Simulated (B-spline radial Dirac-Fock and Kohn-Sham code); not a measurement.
X-ray scattering factor of Bk¹⁷⁺

System: the Bk¹⁷⁺ ion in the configuration [Xe] 4f14 5d10 6s2.

The run's input, task.json:

```json
{"items": [{
  "Z": 97,
  "q": 17,
  "cfg": [[1, 0, 2], [2, 0, 2], [2, 1, 6], [3, 0, 2], [3, 1, 6], [3, 2, 10], [4, 0, 2], [4, 1, 6], [4, 2, 10], [4, 3, 14], [5, 0, 2], [5, 1, 6], [5, 2, 10], [6, 0, 2]],
  "A": 247,
  "rrms": 5.8153,
  "do": ["scatter"],
  "s": [0.0, 0.07, 0.08, 0.1, 0.12, 0.15, 0.18, 0.22, 0.27, 0.33, 0.4, 0.5, 0.61, 0.75, 0.91, 1.12, 1.37, 1.68, 2.06, 2.52, 3.09, 3.79, 4.64],
  "pz": [0, 0.1, 0.15, 0.21, 0.31, 0.46, 0.67, 0.98, 1.4, 2.1, 3.1, 4.5, 6.6, 9.6, 14.0, 21.0, 30.0, 44.0, 64.0, 94.0, 140.0],
  "hv_scatter": [1000, 2000, 5000, 10000, 20000, 200000, 500000, 1000000]
}]}
```

Command: `python xray_run.py task.json out`

Model: Dirac-Fock orbitals of the configuration average with a finite nucleus. Program: a B-spline atomic structure program. f₀ is the Fourier transform of the spherical electron density, S the Waller-Hartree incoherent function, and s = sin θ/λ.

```csv
s (Å⁻¹),f₀,S
0,80.000,0.000
0.07,79.396,0.583
0.08,79.214,0.756
0.1,78.779,1.160
0.12,78.256,1.636
0.15,77.313,2.460
0.18,76.197,3.388
0.22,74.472,4.730
0.27,72.008,6.485
0.33,68.731,8.600
0.4,64.681,11.011
0.5,58.891,14.364
0.61,52.982,17.962
0.75,46.538,22.304
0.91,40.627,26.866
1.12,34.613,32.207
1.37,29.017,37.385
1.68,23.525,42.380
2.06,18.661,47.459
2.52,15.148,52.743
3.09,12.723,58.107
3.79,10.417,62.814
4.64,7.939,66.589
```

f₀ starts at the number of electrons, 80, and has fallen to half at s ≈ 0.93 Å⁻¹. The sum of ⟨r²⟩ over the electrons is 16.87 bohr².

Values without a named source are computed, but for edge energies of neutral atoms, which are taken from tables.
